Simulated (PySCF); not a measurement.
The vertical singlet excitations below were computed for one of the candidates. Method used: PySCF, TDDFT wB97X-D/def2-SVPD, vertical, gas phase, core orbitals frozen in the response. Geometries: GFN2-xTB, one conformer each.

```
state  λ (nm)      f
   S1   219.4  0.021
   S2   186.3  0.054
   S3   179.7  0.015
   S4   176.5  0.030
   S5   172.9  0.121
   S6   167.9  0.011
   S7   163.1  0.032
   S8   159.9  0.145
```

Orbital energies (eV): HOMO-3 -11.94, HOMO-2 -11.29, HOMO-1 -11.24, HOMO -9.98, LUMO 0.31, LUMO+1 1.07, LUMO+2 1.39.

Question: Which structure fits? All have the formula C4H8FNSi2.
A. `C[C@@H]1[SiH2][C@H](F)[Si@@H]1C#N`
B. `N#C[Si@@H]1CCC[Si@@H]1F`
C. `N#C[C@@H]1C[SiH2][SiH2][C@@H]1F`
D. `N#C[Si@@H]1[SiH2]CC[C@H]1F`

Answer: B. Its S1, at 5.65 eV, is the lowest among the candidates; the nearest of the others has S1 at 6.01 eV. S1 is HOMO→LUMO (94%). Löwdin shares by element: HOMO silicon 42%, carbon 25% or more (atoms not listed hold the other 33%); LUMO silicon 53%, carbon 8% or more, hydrogen 6% or more (atoms not listed hold the other 32%). At the same level the other candidates give, for their lowest levels:
- `N#C[C@@H]1C[SiH2][SiH2][C@@H]1F`: 185 nm (f 0.011); 180 nm (f 0.098); 165 nm (f 0.005); 163 nm (f 0.012); 159 nm (f 0.203); T1 6.03 eV; HOMO -10.24, LUMO 1.03 eV
- `N#C[Si@@H]1[SiH2]CC[C@H]1F`: 201 nm (f 0.006); 188 nm (f 0.112); 176 nm (f 0.062); 173 nm (f 0.085); 168 nm (f 0.043); T1 5.65 eV; HOMO -10.02, LUMO 0.79 eV
- `C[C@@H]1[SiH2][C@H](F)[Si@@H]1C#N`: 206 nm (f 0.026); 197 nm (f 0.021); 190 nm (f 0.102); 187 nm (f 0.016); 181 nm (f 0.010); T1 5.54 eV; HOMO -9.98, LUMO 0.51 eV
Triplets come from the Tamm–Dancoff approximation.

Timing: 4 timed runs behind this (TDDFT wB97X-D/def2-SVPD; inputs of 16 atoms) took 62 s to 2.1 min of wall time each, on one thread of Arm Neoverse V1 or Arm Neoverse V2 (where recorded). Some hosts were shared with other jobs.
